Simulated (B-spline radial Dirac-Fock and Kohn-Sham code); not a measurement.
**X-ray scattering factor of I²¹⁺**

System: the I²¹⁺ ion in the configuration [Ar] 3d10 4s2 4p2.

Model: Dirac-Fock densities. Program: a radial atomic solver. f₀ is the Fourier transform of the spherical electron density, S the Waller-Hartree incoherent function, and s = sin θ/λ.

```tsv
s (Å⁻¹)	f₀	S
0	32.000	0.000
0.07	31.858	0.156
0.08	31.814	0.203
0.1	31.711	0.316
0.13	31.515	0.527
0.16	31.272	0.785
0.21	30.767	1.308
0.26	30.152	1.923
0.32	29.290	2.747
0.41	27.805	4.071
0.51	25.994	5.549
0.64	23.579	7.359
0.8	20.754	9.378
1	17.644	11.654
1.25	14.406	14.189
1.57	11.111	16.958
1.97	8.213	19.781
2.47	6.203	22.487
3.1	5.014	24.892
3.88	4.042	26.902
4.86	2.958	28.520
6.1	2.003	29.681
7.64	1.425	30.439
```

f₀ starts at the number of electrons, 32, and has fallen to half at s ≈ 1.13 Å⁻¹. The sum of ⟨r²⟩ over the electrons is 3.958 bohr².

Values without a named source are computed, but for edge energies of neutral atoms, which are taken from tables.
